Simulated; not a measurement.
Values are calculated unless marked as measured or tabulated.
Question: The dubnium ion Db6+ is in [Rn] 5f13. Code: a radial shooting solver on a logarithmic mesh with Libxc functionals. Model: scalar-relativistic Kohn-Sham, LDA (Slater exchange, Perdew-Wang correlation), spin-polarised, spherical densities, finite nucleus; Fermi nuclear charge, rms radius of each element as measured or else 0.836 A^(1/3) + 0.57 fm. Open shells are filled with parallel spins first. One electron is removed from 6s, 5d, 6p, 5f in turn, with full relaxation. Which removal costs least, and what does each cost?

Answer: 5f 107.87 eV; 6p 114.25 eV; 6s 165.32 eV; 5d 267.99 eV. The 5f electron leaves first.

Run times: 5 timed runs behind this took 0.31 to 0.35 s of wall time each (median 0.32 s), on one thread (processor not recorded).
